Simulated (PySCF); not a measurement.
Input for PySCF:
```python
from pyscf import gto, scf, dft

mol = gto.M(
    atom='''
F    -1.940471   -1.042468   -0.071114
C    -1.271159    0.029734    0.322258
F    -1.897433    1.116629   -0.100563
I     0.795624   -0.015959   -0.007329
''',
    basis='6-311g**',
    charge=0,
    spin=1,
    verbose=4,
)

mf = dft.UKS(mol)
mf.xc = 'revpbe'
mf.kernel()
```

Q: What does this run give for the HOMO energy, total energy, dipole moment, number of basis functions, Mulliken (on the basis functions themselves) charges in atom order, <S^2>?

A: 
```json
{
  "HOMO energy": "-5.26 eV",
  "total_energy": "-7156.849832 Ha",
  "dipole_moment": "0.38 D",
  "number_of_basis_functions": "116",
  "Mulliken (on the basis functions themselves) charges in atom order": "F1 -0.12, C2 0.16, F3 -0.12, I4 0.08",
  "<S^2>": "0.752"
}
```

These values belong to the state on which the SCF converged, which isn't shown to be the lowest.
